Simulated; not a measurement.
Values are calculated unless marked as measured or tabulated.
Th+, 89 electrons, occupied as [Rn] 6d1 7s2 (the NIST ground configuration). Level of theory: Dirac Kohn-Sham, LDA (Slater exchange, Perdew-Wang correlation), spin-unpolarised, spherical densities, point nucleus; open shells fill j = l - 1/2 first (a radial shooting solver on a logarithmic mesh with Libxc functionals).

Radial electron density D(r) = 4 pi r^2 rho(r):

r (bohr),D(r) (e/bohr)
0.0007645,14.37
0.0008972,17.86
0.001053,22.10
0.001236,27.21
0.001438,32.98
0.001688,40.11
0.001981,48.41
0.002324,57.89
0.002706,67.94
0.003176,79.44
0.003727,91.54
0.004338,103.1
0.005091,114.7
0.005974,124.9
0.007011,132.6
0.008162,137.0
0.009578,137.9
0.01124,135.2
0.01319,130.0
0.01536,124.6
0.01802,121.3
0.02115,123.1
0.02482,131.6
0.02889,145.0
0.0339,160.6
0.03978,171.5
0.04632,172.4
0.05435,162.6
0.06378,148.0
0.07485,139.5
0.08714,143.8
0.1023,158.0
0.12,167.2
0.1408,157.3
0.1639,132.0
0.1924,107.2
0.2258,102.0
0.2628,112.4
0.3084,118.7
0.3619,104.7
0.4247,76.51
0.4945,53.06
0.5803,40.83
0.6809,36.39
0.7991,31.28
0.9303,23.94
1.092,16.59
1.281,11.86
1.503,9.148
1.75,7.074
2.054,4.945
2.41,3.194
2.806,2.105
3.293,1.421
3.864,0.9436
4.535,0.5490
5.279,0.2671
6.195,0.09507
7.27,0.02438
8.531,0.004313
9.932,0.0005659

D(r) has 4 maxima, at r = 0.00920, 0.0434, 0.121, 0.301 bohr, and minima at 0.0186, 0.0767, 0.215 bohr, inside which lie 2.06, 10.92, 30.06 electrons.

The calculation behind this took 0.23 s of wall time on one thread (processor not recorded).
